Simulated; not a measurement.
Cf V, configuration [Hg] 5f8 6p5.5 6d0.5 (fractional occupations, a model configuration). Method: scalar-relativistic Kohn-Sham, r2SCAN, spin-unpolarised, spherical densities, finite nucleus; meta-GGA in the generalised Kohn-Sham scheme; Fermi nuclear charge, rms radius 5.84 fm (estimated from 0.836 A^(1/3) + 0.57 fm); computed with a radial shooting solver on a logarithmic mesh with Libxc functionals.

Radial electron density D(r) = 4 pi r^2 rho(r):

| r (bohr) | D(r) (e/bohr) |
|---|---|
| 0.001814 | 60.79 |
| 0.002129 | 71.42 |
| 0.002478 | 82.37 |
| 0.002908 | 94.53 |
| 0.003412 | 106.9 |
| 0.003973 | 118.2 |
| 0.004662 | 128.9 |
| 0.005471 | 137.4 |
| 0.00642 | 143.0 |
| 0.007474 | 144.8 |
| 0.008771 | 143.1 |
| 0.01029 | 138.2 |
| 0.01208 | 131.9 |
| 0.01406 | 127.1 |
| 0.0165 | 126.3 |
| 0.01936 | 132.7 |
| 0.02272 | 146.8 |
| 0.02645 | 165.3 |
| 0.03104 | 184.5 |
| 0.03643 | 195.7 |
| 0.04241 | 194.0 |
| 0.04977 | 180.2 |
| 0.05841 | 163.0 |
| 0.06854 | 155.4 |
| 0.07979 | 163.9 |
| 0.09364 | 182.2 |
| 0.1099 | 191.5 |
| 0.129 | 177.3 |
| 0.1501 | 147.8 |
| 0.1762 | 123.8 |
| 0.2067 | 124.4 |
| 0.2407 | 138.2 |
| 0.2824 | 139.7 |
| 0.3314 | 115.0 |
| 0.3889 | 79.32 |
| 0.4528 | 56.35 |
| 0.5314 | 49.07 |
| 0.6236 | 47.78 |
| 0.7317 | 41.96 |
| 0.8519 | 32.68 |
| 0.9997 | 23.79 |
| 1.173 | 17.66 |
| 1.377 | 13.07 |
| 1.603 | 9.024 |
| 1.881 | 5.218 |
| 2.207 | 2.471 |
| 2.569 | 0.9946 |
| 3.015 | 0.3112 |
| 3.538 | 0.08069 |
| 4.152 | 0.01757 |
| 4.834 | 0.003400 |
| 5.673 | 0.0004505 |

D(r) has 4 maxima, at r = 0.00753, 0.0385, 0.109, 0.265 bohr, and minima at 0.0156, 0.0680, 0.189 bohr, inside which lie 1.82, 10.74, 30.15 electrons.

The calculation behind this took 0.19 s (wall time) on one thread (processor not recorded).
